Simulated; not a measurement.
`C=C[CH2][GeH3]` + `N[SiH3]` → `[SiH3]N[CH2][GeH3]` + ethylene at 500 K and 1 bar (substitution at a C–C bond).

Calculated with an electronic-structure code (gas phase, PBE0-D4/def2-TZVP geometries, no zero-point term in ΔE). CCSD(T)/CBS is the MP2 limit (def2-TZVPP, def2-QZVPP) plus CCSD(T) − MP2 in def2-TZVPP, frozen cores. This one scheme is used for every species. For Ge outer-core shells are correlated without core-valence functions, which leaves a few kJ/mol of doubt a bond. Scalar relativity is left out up to krypton. One conformer a species, not always the lowest.

| species | CCSD(T)/CBS energy (Eh) | H − E (kJ/mol) | S (J/(mol·K)) |
| --- | --- | --- | --- |
| `C=C[CH2][GeH3]` | -2195.05349 | 289.8 | 396.6 |
| `N[SiH3]` | -346.80422 | 161.3 | 303.9 |
| `[SiH3]N[CH2][GeH3]` | -2463.35379 | 295.2 | 444.6 |
| `C=C` | -78.48111 | 155.1 | 245.3 |

H − E and S are ideal-gas, rigid-rotor, harmonic terms from PBE0-D4/def2-TZVP, for one conformer and one mirror image of each species. 1 Eh = 2625.50 kJ/mol, R = 8.31446 J/(mol·K).

Task: By hand: ΔE, ΔH, ΔS and ΔG.

Result: ΔE = (-2463.35379) + (-78.48111) − (-2195.05349) − (-346.80422) = 0.02281 Eh = 59.9 kJ/mol. Δ(H − E) = 295.2 + 155.1 − 289.8 − 161.3 = -0.8, so ΔH = 59.1 kJ/mol. ΔS = 444.6 + 245.3 − 396.6 − 303.9 = -10.6 J/(mol·K). ΔG = 59.1 − 500 × (-10.6)/1000 = 64.4 kJ/mol.

Task: By hand: the equilibrium constant, and the temperature at which ΔG would vanish if ΔH and ΔS stayed fixed.

Result: log₁₀ K = −ΔG/(RT ln 10) = -6.7. ΔH and −TΔS have one sign here, so there is no such temperature.

The number of gas molecules stays the same, so ΔS is small and ΔH decides. A doubt of 5 kJ/mol in ΔE shifts log₁₀ K by 0.5 here. Other conformers and mirror images would add mixing entropy, several J/(mol·K) or more a flexible species. Modes under 60 cm⁻¹, often nearly free rotors, make the harmonic entropy too high. These are equilibria of isolated gas molecules and say nothing of rates. Largest T1 diagnostic: 0.011 (customary marks: 0.02 for closed shells, 0.045 for open ones).

ΔS is within the doubt of such terms, so its sign, and with it that verdict, could turn.

Wall-clock times of runs on species here (6 to 13 atoms): PBE0-D4/def2-TZVPP single point (4 runs), 0.5 to 4.4 s each on 2 to 4 threads; CCSD(T)/def2-QZVPP single point (2 runs), 7 to 49 s each on 2 to 4 threads, plus one NVIDIA H100 GPU for one of the runs; MP2/def2-QZVPP single point (2 runs), 19 to 38 s each on 4 threads; PBE0-D4/def2-TZVP vibrational analysis (4 runs), 12 s to 2.3 min each on 2 to 4 threads. They ran on various AMD EPYC, Arm Neoverse and Intel Xeon processors (where recorded). Some hosts and some GPUs were shared, so the times are rough. The program was a development build.
